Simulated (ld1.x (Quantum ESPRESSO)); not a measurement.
## PBE RRKJ dataset for Au (Z = 79), scalar-relativistic all-electron reference.

gold (Au), norm-conserving RRKJ (Kleinman–Bylander form), made with ld1.x (Quantum ESPRESSO) 7.5 (PBE, scalar-relativistic). Core [Kr] 4d10 4f14 5s2, reference 5p6 5d10 6s0 6p1. Waves: 5p (bound): rc 1.00 bohr; 5d (bound): rc 2.20 bohr; 6s (bound, empty): rc 2.15 bohr. Local part: the s channel. Core correction: a·sin(br)/r model core inside 0.75 bohr. rho0 = 0.001.

Occupied shells without a wave of their own: 6p. They enter only through the test configuration that unscreens the potential, and ld1.x also counts them in the model core charge.

All-electron outer shells of the reference configuration (PBE, scalar-relativistic, ld1.x):

| shell | level (eV) | outermost node (bohr) | outermost maximum (bohr) |
| --- | --- | --- | --- |
| 5s | -110.56 | 0.48 | 0.84 |
| 4f | -83.28 | – | 0.37 |
| 5p | -62.00 | 0.52 | 0.96 |
| 5d | -9.00 | 0.56 | 1.21 |
| 6s | -7.34 | 1.11 | 2.27 |
| 6p | -1.82 | 1.32 | 3.38 |

Task: Does the generator finish with these settings?

Result: No. ld1.x (Quantum ESPRESSO) 7.5 stopped with "compute_phi: phi has nodes before r_c": the RRKJ expansion in Bessel functions gave a pseudo-wave with a node inside its radius. Before that it printed "This function has    1 nodes for 0 < r <    1.006".

The calculation behind this lasted 0.13 s of wall time on one thread (processor not recorded).
